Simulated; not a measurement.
The gradient vanishes at this geometry of FH3OSi2.

```xyz
7

F      1.9720     1.2751    -0.2096
O     -0.0062    -0.0729     1.1556
Si    -1.1195    -0.0146    -0.1585
Si     1.0714    -0.0371    -0.1282
H     -1.9303     1.2159    -0.2022
H     -1.9936    -1.1985    -0.2585
H      2.0061    -1.1679    -0.1985
```
Charge 0, spin multiplicity 1.

**Question.** A frequency calculation with frozen-core MP2/def2-TZVP, restricted follows. What does it show?

**Answer.** Minimum. Harmonic wavenumbers (cm⁻¹): 194, 277, 462, 517, 540, 649, 748, 778, 864, 902, 959, 1009, 2301, 2314, 2333. Another start of this set ends 19.3 kcal/mol lower at this level (bonds 1 F–Si, 3 H–Si, 2 O–Si; C1).
